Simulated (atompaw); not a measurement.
## Pseudopotential generation for Fe (Z = 26): PAW (atompaw), PBE, non-relativistic.

- Element: Fe
- Generator: atompaw 4.2.0.5
- Type: PAW
- Functional: PBE
- Relativity: non-relativistic
- Frozen core: [Ne]
- Valence charge: 16
- Reference configuration: 3s2 3p6 3d6 4s1 4p1
- Partial waves: 3s (bound): rc 1.30 bohr; 4s (bound): rc 1.70 bohr; 3p (bound): rc 1.45 bohr; 4p (bound): rc 1.70 bohr; 3d (bound): rc 1.60 bohr; 3d channel at 0.55 Ry: rc 1.70 bohr
- Local potential: troulliermartins scheme with l = 3 at 0 Ry, radius 1.20 bohr
- Core correction: smooth core density matched at 1.10 bohr
- Augmentation charge: besselshape compensation charge, radius 1.25 bohr; PAW radius 1.70 bohr; waves and projectors: custom rrkj vanderbiltortho

All-electron outer shells of the reference configuration (PBE, non-relativistic, ld1.x):

| shell | level (eV) | outermost node (bohr) | outermost maximum (bohr) |
| --- | --- | --- | --- |
| 2p | -697.38 | – | 0.18 |
| 3s | -93.64 | 0.33 | 0.71 |
| 3p | -61.33 | 0.30 | 0.72 |
| 3d | -9.42 | – | 0.71 |
| 4s | -6.23 | 1.01 | 2.41 |
| 4p | -2.13 | 1.10 | 3.21 |

Q: Does this generation succeed?

A: No. atompaw 4.2.0.5 stopped with "atompaw: The overlap operator has at least one negative eigenvalue!": the overlap operator built from these waves and projectors is not positive definite.

Time and hardware: the atompaw run behind this lasted 0.31 s of wall time on one thread (processor not recorded).
